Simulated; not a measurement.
Values are calculated unless marked as measured or tabulated.
Problem. Fm3+, 97 electrons, occupied as [Xe] 4f14 5d10 5f11 6s1.75 6p6 6f0.25 (fractional occupations, a model configuration). Code: a radial shooting solver on a logarithmic mesh with Libxc functionals. Model: Dirac Kohn-Sham, LDA (Slater exchange, Perdew-Zunger correlation), spin-unpolarised, spherical densities, finite nucleus; open shells fill j = l - 1/2 first; Fermi nuclear charge, rms radius 5.89 fm (estimated from 0.836 A^(1/3) + 0.57 fm). Some entries of the table are withheld. Estimate them.

| orbital | occ. | eigenvalue (hartree) | <r> (bohr) | <r^2> (bohr^2) |
|---|---|---|---|---|
| 1s1/2 | 2 | -5220.926 | (1) | 0.0002054 |
| 2s1/2 | 2 | -1008.441 | 0.04951 | 0.002980 |
| 2p1/2 | 2 | -977.1420 | 0.03952 | 0.002006 |
| 2p3/2 | 4 | -762.5245 | 0.05090 | 0.003161 |
| 3s1/2 | 2 | -261.9909 | 0.1295 | 0.01937 |
| 3p1/2 | 2 | -247.2729 | 0.1209 | 0.01720 |
| 3p3/2 | 4 | -196.7583 | 0.1412 | 0.02322 |
| 3d3/2 | 4 | -173.4338 | 0.1211 | 0.01723 |
| 3d5/2 | 6 | -163.7187 | 0.1270 | 0.01880 |
| 4s1/2 | 2 | -70.66832 | 0.2794 | 0.08830 |
| 4p1/2 | 2 | -63.78826 | 0.2761 | 0.08696 |
| 4p3/2 | 4 | -50.06600 | 0.3150 | 0.1127 |
| 4d3/2 | 4 | -39.15213 | 0.3085 | 0.1097 |
| 4d5/2 | 6 | -36.71503 | 0.3197 | 0.1175 |
| 4f5/2 | 6 | -22.31816 | 0.3023 | (2) |
| 4f7/2 | 8 | -21.64106 | 0.3076 | (3) |
| 5s1/2 | 2 | -17.15346 | 0.5671 | 0.3599 |
| 5p1/2 | 2 | -14.29630 | (4) | 0.3828 |
| 5p3/2 | 4 | -10.71739 | (5) | 0.4973 |
| 5d3/2 | 4 | -6.52314 | 0.7267 | 0.6000 |
| 5d5/2 | 6 | -5.99302 | 0.7546 | 0.6469 |
| 6s1/2 | 1.75 | -3.35289 | 1.239 | 1.714 |
| 6p1/2 | 2 | -2.48285 | 1.366 | 2.095 |
| 6p3/2 | 4 | -1.89619 | 1.611 | 2.910 |
| 5f5/2 | 6 | -1.40087 | 1.043 | 1.312 |
| 5f7/2 | 5 | -1.32352 | 1.074 | 1.394 |
| 6f5/2 | 0.25 | -0.37357 | 4.805 | 25.90 |
| 6f7/2 | 0 | -0.37128 | 4.853 | 26.40 |

Solution. 
(1) 1s1/2 <r> (bohr): 0.01202
(2) 4f5/2 <r^2> (bohr^2): 0.1062
(3) 4f7/2 <r^2> (bohr^2): 0.1098
(4) 5p1/2 <r> (bohr): 0.5836
(5) 5p3/2 <r> (bohr): 0.6654

Timing: the run behind this took 0.2 s (wall time) on one thread (processor not recorded).
